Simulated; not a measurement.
All-electron atom: Mo XI in [Ar] 3d10 4s2 4p2. Method: Dirac Kohn-Sham, PW91, spin-unpolarised, spherical densities, finite nucleus; open shells fill j = l - 1/2 first; Fermi nuclear charge, rms radius 4.4091 fm; computed with a radial shooting solver on a logarithmic mesh with Libxc functionals.

Unscreened Slater integrals over Kohn-Sham orbitals (eV). Large and small components are both included. Empty in this configuration: 4p3/2.

| integral | value |
|---|---|
| F0(4p1/2,4p1/2) | 23.228 |
| F0(4p1/2,4s1/2) | 23.755 |
| G1(4p1/2,4s1/2) | 16.310 |
| F0(4p1/2,3d5/2) | 29.610 |
| G3(4p1/2,3d5/2) | 2.5247 |
| F0(4p1/2,3d3/2) | 29.645 |
| G1(4p1/2,3d3/2) | 2.5769 |
| F0(4p1/2,4p3/2) | 23.025 |
| G2(4p1/2,4p3/2) | 12.218 |
| F0(4s1/2,4s1/2) | 24.333 |
| F0(4s1/2,3d5/2) | 30.690 |
| G2(4s1/2,3d5/2) | 2.7846 |
| F0(4s1/2,3d3/2) | 30.725 |
| G2(4s1/2,3d3/2) | 2.7609 |
| F0(4s1/2,4p3/2) | 23.536 |
| G1(4s1/2,4p3/2) | 16.085 |
| F0(3d5/2,3d5/2) | 60.183 |
| F2(3d5/2,3d5/2) | 29.735 |
| F4(3d5/2,3d5/2) | 18.911 |
| F0(3d5/2,3d3/2) | 60.429 |
| F2(3d5/2,3d3/2) | 29.830 |
| G2(3d5/2,3d3/2) | 29.716 |
| G4(3d5/2,3d3/2) | 18.898 |
| F0(3d5/2,4p3/2) | 29.176 |
| F2(3d5/2,4p3/2) | 7.5095 |
| G1(3d5/2,4p3/2) | 2.5082 |
| G3(3d5/2,4p3/2) | 2.4492 |
| F0(3d3/2,3d3/2) | 60.678 |
| F2(3d3/2,3d3/2) | 29.929 |
| F0(3d3/2,4p3/2) | 29.211 |
| F2(3d3/2,4p3/2) | 7.4627 |
| G1(3d3/2,4p3/2) | 2.4954 |
| G3(3d3/2,4p3/2) | 2.4310 |
| F0(4p3/2,4p3/2) | 22.831 |
| F2(4p3/2,4p3/2) | 12.137 |

Timing: the calculation behind this took 0.13 s of wall time on one thread (processor not recorded).
